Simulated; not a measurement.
Reaction (germylene formation by 1,1-elimination): `O[SiH2]C#[C][GeH2][OH]` → `C#C[SiH2]O` + `[OH][GeH]`

Gas-phase electronic energies from the program, PBE0-D4/def2-TZVP geometries. CCSD(T)/CBS adds triple-zeta CCSD(T) − MP2 to the extrapolated MP2 energy (def2 sets, frozen cores). Functionals use def2-TZVPP. B3LYP here is the variant with VWN-RPA as its local correlation; programs differ in this. For Ge outer-core shells are correlated without core-valence functions, which leaves a few kJ/mol of doubt a bond. Scalar relativity is left out up to krypton. Each species was taken in one conformer, which may not be the lowest.

(1) Is it downhill or uphill in electronic energy at CCSD(T)/CBS, and by how much? (Estimate.)

(2) What do these levels give: B2PLYP, B3LYP, HF/def2-TZVPP, CCSD/def2-TZVPP, MP2/def2-QZVPP, CCSD/CBS(def2)? (Estimate.)

Largest T1 diagnostic among the species: 0.016.

Results:

(1) The program gave: Uphill: ΔE = +122.0 kJ/mol.

(2) The calculation gave: B2PLYP 112.5, B3LYP 91.3, HF/def2-TZVPP 117.5, CCSD/def2-TZVPP 131.4, MP2/def2-QZVPP 140.2, CCSD/CBS(def2) 119.7 kJ/mol.

From PBE to PBE0 (25 % exact exchange), in def2-TZVPP and without D4, ΔE moves by +18.7 kJ/mol. In def2-TZVPP, CCSD(T) changes the Hartree–Fock value by +16.2 kJ/mol (the triples alone add +2.3 kJ/mol) and MP2 changes it by +30.1 kJ/mol. The D4 term adds +11.5 kJ/mol with B3LYP and +6.5 kJ/mol with PBE0; it sums over pairs of atoms, weighted by their polarisabilities, and B3LYP, whose exchange is more repulsive, gets the larger term.

Wall-clock times of runs on species here (4 to 12 atoms): PBE0-D4/def2-TZVPP single point (3 runs), 1.1 to 2.6 s each on 2 threads, plus one NVIDIA H100 GPU for one of the runs; PBE0-D4/def2-TZVP vibrational analysis (2 runs), 14 s to 1.7 min each on 2 threads. They ran on AMD EPYC 7R13 or Arm Neoverse V1. The hosts and some GPUs were shared, so the times are rough. The program was a development build.
